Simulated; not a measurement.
**Nudged elastic band run: CH$_{6}$BFO$_{2}$**

The input (input.yaml):

```yaml
crystal:
  periodic: [false, false, false]
  atoms:
    - { symbol: B, position_ang: [-0.161098, -0.046169, 0.245477] }
    - { symbol: C, position_ang: [-0.316596, 0.208766, 1.7899] }
    - { symbol: H, position_ang: [-1.317632, 0.565467, 2.10211] }
    - { symbol: H, position_ang: [-0.091099, -0.742311, 2.315802] }
    - { symbol: H, position_ang: [0.437107, 0.949136, 2.132968] }
    - { symbol: O, position_ang: [1.008953, -0.6672, -0.189619] }
    - { symbol: H, position_ang: [0.999473, -0.788767, -1.158904] }
    - { symbol: O, position_ang: [-1.063731, 0.269688, -0.73697] }
    - { symbol: H, position_ang: [-1.86515, 0.69137, -0.382514] }
    - { symbol: F, position_ang: [0.759616, -2.782648, 1.318977] }
    - { symbol: H, position_ang: [1.043755, -2.073333, 0.746473] }
basis:
  gaussian: { orbitals: def2-SVP }
hamiltonian:
  xc: pbe
  dispersion: d4
neb:
  order_check: false
  images: 7
  f_tol: 0.05
  max_iterations: 60
  final_atoms:
    - { symbol: B, position_ang: [-0.11047107, -0.60292335, -0.70248315] }
    - { symbol: C, position_ang: [0.01706939, -0.1993034, 2.48925728] }
    - { symbol: H, position_ang: [-0.89009453, 0.31175052, 2.11452192] }
    - { symbol: H, position_ang: [0.15383819, 0.0180391, 3.56542091] }
    - { symbol: H, position_ang: [0.88966788, 0.16891259, 1.91784492] }
    - { symbol: O, position_ang: [1.0954245, 0.00095996, -0.90389889] }
    - { symbol: H, position_ang: [1.82787807, -0.63069386, -0.80130801] }
    - { symbol: O, position_ang: [-1.24987939, 0.13905255, -0.79577232] }
    - { symbol: H, position_ang: [-2.03845624, -0.40247442, -0.62017713] }
    - { symbol: F, position_ang: [-0.17556571, -1.9291553, -0.41660105] }
    - { symbol: H, position_ang: [-0.08581309, -1.29016539, 2.33689553] }
  initial_path:
    images:
      - { positions_ang: [[-0.161098, -0.046169, 0.245477], [-0.316596, 0.208766, 1.7899], [-1.317632, 0.565467, 2.10211], [-0.091099, -0.742311, 2.315802], [0.437107, 0.949136, 2.132968], [1.008953, -0.6672, -0.189619], [0.999473, -0.788767, -1.158904], [-1.063731, 0.269688, -0.73697], [-1.86515, 0.69137, -0.382514], [0.759616, -2.782648, 1.318977], [1.043755, -2.073333, 0.746473]] }
      - { positions_ang: [[-0.09773372, -0.0364368, 0.18618272], [-0.22480028, 0.14801528, 1.83184137], [-1.23761785, 0.38668114, 2.15263916], [0.09631806, -0.77804504, 2.31923367], [0.4445694, 0.94105819, 2.18732088], [1.08305619, -0.55872358, -0.31073102], [1.10442053, -0.89730886, -1.07924859], [-1.07040898, 0.26184967, -0.73244611], [-1.83840517, 0.39432767, -0.42058449], [0.46575372, -2.45416516, 1.11126682], [0.7084461, -1.82325351, 0.93822561]] }
      - { positions_ang: [[-0.03436943, -0.02670459, 0.12688843], [-0.13300456, 0.08726455, 1.87378273], [-1.15760369, 0.20789529, 2.20316831], [0.28373511, -0.81377907, 2.32266533], [0.4520318, 0.93298038, 2.24167375], [1.15715938, -0.45024717, -0.43184305], [1.20936805, -1.00585072, -0.99959317], [-1.07708696, 0.25401133, -0.72792223], [-1.81166033, 0.09728533, -0.45865498], [0.17189145, -2.12568232, 0.90355664], [0.3731372, -1.57317401, 1.12997822]] }
      - { positions_ang: [[0.02899485, -0.01697239, 0.06759415], [-0.04120884, 0.02651383, 1.9157241], [-1.07758954, 0.02910943, 2.25369747], [0.47115217, -0.84951311, 2.326097], [0.45949419, 0.92490258, 2.29602663], [1.23126257, -0.34177075, -0.55295507], [1.31431558, -1.11439259, -0.91993776], [-1.08376494, 0.246173, -0.72339834], [-1.7849155, -0.199757, -0.49672546], [-0.12197083, -1.79719948, 0.69584646], [0.0378283, -1.32309452, 1.32173083]] }
      - { positions_ang: [[0.09235914, -0.00724018, 0.00829986], [0.05058687, -0.03423689, 1.95766547], [-0.99757539, -0.14967643, 2.30422663], [0.65856923, -0.88524714, 2.32952866], [0.46695659, 0.91682477, 2.35037951], [1.30536576, -0.23329434, -0.6740671], [1.4192631, -1.22293445, -0.84028234], [-1.09044292, 0.23833467, -0.71887446], [-1.75817067, -0.49679933, -0.53479595], [-0.41583311, -1.46871664, 0.48813628], [-0.2974806, -1.07301503, 1.51348344]] }
      - { positions_ang: [[0.04165158, -0.15616098, -0.16939589], [0.0422075, -0.07550352, 2.09056342], [-0.97070517, -0.03431969, 2.25680045], [0.53238647, -0.65942558, 2.63850172], [0.57263441, 0.72984672, 2.24224586], [1.25288044, -0.17473076, -0.73152505], [1.52141684, -1.0748743, -0.83053876], [-1.13030204, 0.21351414, -0.73809892], [-1.82824206, -0.4732181, -0.55614125], [-0.35576626, -1.58382631, 0.26195195], [-0.24456372, -1.12730262, 1.71933647]] }
      - { positions_ang: [[-0.00905597, -0.30508177, -0.34709164], [0.03382813, -0.11677015, 2.22346137], [-0.94383496, 0.08103705, 2.20937427], [0.40620371, -0.43360402, 2.94747479], [0.67831224, 0.54286868, 2.13411221], [1.20039513, -0.11616719, -0.788983], [1.62357058, -0.92681415, -0.82079518], [-1.17016116, 0.18869361, -0.75732339], [-1.89831345, -0.44963688, -0.57748654], [-0.29569941, -1.69893597, 0.03576761], [-0.19164684, -1.18159021, 1.92518949]] }
      - { positions_ang: [[-0.05976352, -0.45400256, -0.52478739], [0.02544876, -0.15803677, 2.35635933], [-0.91696475, 0.19639378, 2.1619481], [0.28002095, -0.20778246, 3.25644785], [0.78399006, 0.35589063, 2.02597857], [1.14790981, -0.05760361, -0.84644095], [1.72572433, -0.77875401, -0.8110516], [-1.21002027, 0.16387308, -0.77654786], [-1.96838484, -0.42605565, -0.59883184], [-0.23563256, -1.81404564, -0.19041672], [-0.13872996, -1.2358778, 2.13104251]] }
      - { positions_ang: [[-0.11047107, -0.60292335, -0.70248315], [0.01706939, -0.1993034, 2.48925728], [-0.89009453, 0.31175052, 2.11452192], [0.15383819, 0.0180391, 3.56542091], [0.88966788, 0.16891259, 1.91784492], [1.0954245, 0.00095996, -0.90389889], [1.82787807, -0.63069386, -0.80130801], [-1.24987939, 0.13905255, -0.79577232], [-2.03845624, -0.40247442, -0.62017713], [-0.17556571, -1.9291553, -0.41660105], [-0.08581309, -1.29016539, 2.33689553]] }
```

Run as:

```bash
$ dft run input.yaml --threads 2 --pin off --max-ram 3072MiB --backend cpu --events-out ev --progress --plain --runs-dir out
```

Output, in part (warnings, iteration lines, the closing report on the highest movable image, with atoms numbered from 0):

```
NEB end point (image 0): max|allowed force component| = 2.214e-2 eV/Å (the criterion of neb.relax_end_points is 1.000e-2)
NEB end point (image 8): max|allowed force component| = 2.873e-2 eV/Å (the criterion of neb.relax_end_points is 1.000e-2)
NEB iter   1: max|band force component| = 5.614e1 eV/Å  barrier→ = 10.0623 eV  barrier← = 11.2510 eV  Δτ_max = 0.2000 Å  (246 SCF iters)
NEB iter   2: max|band force component| = 8.579e0 eV/Å  barrier→ = 2.4521 eV  barrier← = 3.6408 eV  Δτ_max = 0.2000 Å  (238 SCF iters)
NEB iter   3: max|band force component| = 4.771e0 eV/Å  barrier→ = 1.8969 eV  barrier← = 3.0856 eV  Δτ_max = 0.2000 Å  (234 SCF iters)
NEB iter   4: max|band force component| = 1.451e0 eV/Å  barrier→ = 1.5057 eV  barrier← = 2.6945 eV  Δτ_max = 0.2000 Å  (226 SCF iters)
NEB iter   5: max|band force component| = 7.289e-1 eV/Å  barrier→ = 1.3164 eV  barrier← = 2.5051 eV  Δτ_max = 0.1967 Å  (212 SCF iters)
NEB iter   6: max|band force component| = 5.341e-1 eV/Å  barrier→ = 1.2343 eV  barrier← = 2.4231 eV  Δτ_max = 0.1940 Å  (212 SCF iters)
NEB iter   7: max|band force component| = 6.874e-1 eV/Å  barrier→ = 1.1791 eV  barrier← = 2.3678 eV  Δτ_max = 0.0997 Å  (204 SCF iters)
NEB iter   8: max|band force component| = 7.130e-1 eV/Å  barrier→ = 1.0924 eV  barrier← = 2.2812 eV  Δτ_max = 0.0500 Å  (204 SCF iters)
NEB iter   9: max|band force component| = 7.501e-1 eV/Å  barrier→ = 1.0154 eV  barrier← = 2.2042 eV  CI = image 4  Δτ_max = 0.0499 Å  (203 SCF iters)
NEB iter  10: max|band force component| = 7.953e-1 eV/Å  barrier→ = 1.1155 eV  barrier← = 2.3043 eV  CI = image 4  Δτ_max = 0.1012 Å  (206 SCF iters)
NEB iter  11: max|band force component| = 3.632e-1 eV/Å  barrier→ = 1.2740 eV  barrier← = 2.4627 eV  CI = image 4  Δτ_max = 0.0822 Å  (208 SCF iters)
NEB iter  12: max|band force component| = 3.742e-1 eV/Å  barrier→ = 1.2665 eV  barrier← = 2.4553 eV  CI = image 4  Δτ_max = 0.0296 Å  (201 SCF iters)
NEB iter  13: max|band force component| = 2.346e-1 eV/Å  barrier→ = 1.2660 eV  barrier← = 2.4547 eV  CI = image 4  Δτ_max = 0.0354 Å  (191 SCF iters)
NEB iter  14: max|band force component| = 1.058e-1 eV/Å  barrier→ = 1.2650 eV  barrier← = 2.4537 eV  CI = image 4  Δτ_max = 0.0248 Å  (185 SCF iters)
NEB iter  15: max|band force component| = 3.554e-2 eV/Å  barrier→ = 1.2642 eV  barrier← = 2.4529 eV  CI = image 4  Δτ_max = 0.0000 Å  (381 SCF iters)
Total energy: -8608.16879362 eV, -316.3443683391 hartree
Atom 0 at     0.049249    -0.464967     0.167894 Å, force    -0.010766     0.021007     0.023286 eV/Å
Atom 1 at    -0.015544    -0.097732     1.912821 Å, force    -0.026811    -0.010436    -0.026709 eV/Å
Atom 2 at    -1.005053     0.138417     2.348384 Å, force     0.003286     0.003598    -0.009761 eV/Å
Atom 3 at     0.623404    -0.607742     2.664257 Å, force    -0.003712    -0.003487     0.000493 eV/Å
Atom 4 at     0.504157     0.856080     1.697852 Å, force     0.013890    -0.004729     0.002688 eV/Å
Atom 5 at     1.370169    -0.483107    -0.225575 Å, force    -0.032079     0.007987    -0.003785 eV/Å
Atom 6 at     1.418170    -0.449332    -1.197361 Å, force     0.014238    -0.013034     0.000353 eV/Å
Atom 7 at    -0.901955     0.168376    -0.613102 Å, force     0.006453     0.015417    -0.007666 eV/Å
Atom 8 at    -1.813586    -0.069264    -0.377392 Å, force     0.002852    -0.010054     0.006016 eV/Å
Atom 9 at    -0.505381    -2.083534     0.458151 Å, force     0.001858     0.018686     0.019288 eV/Å
Atom 10 at    -0.290031    -1.323195     1.347770 Å, force     0.030791    -0.024954    -0.004201 eV/Å
Dipole moment:    -0.219612     0.205186     0.212191 e Å
```

The forces met the threshold. Neighbouring images differ by up to 1.8 eV, so the band resolves the path poorly. A vibrational analysis at the climbing image gives one clearly imaginary mode, 948i cm⁻¹: a first-order saddle point. The orbitals stay closed-shell, which can raise the energy where a bond breaks towards radicals; this wasn't checked here.

Final band (atoms are numbered from 1 in the order of the input):

```csv
image,path coordinate (Å),energy (eV),B1–C2 (Å),F10–H11 (Å),B1–F10 (Å)
0,0.00,0.00,1.57,0.95,3.08
1,0.97,0.02,1.57,0.95,2.81
2,1.95,0.17,1.58,0.94,2.67
3,2.92,0.32,1.60,0.95,2.53
4,3.90,1.26,1.78,1.19,1.74
5,4.82,-0.52,2.47,1.79,1.38
6,5.75,-0.83,2.82,2.19,1.36
7,6.67,-1.18,3.20,2.58,1.36
8,7.60,-1.19,3.22,2.83,1.36
```

The run took 2.9 min on 2 threads of Arm Neoverse V1 (shared host), peak memory 0.13 GiB.
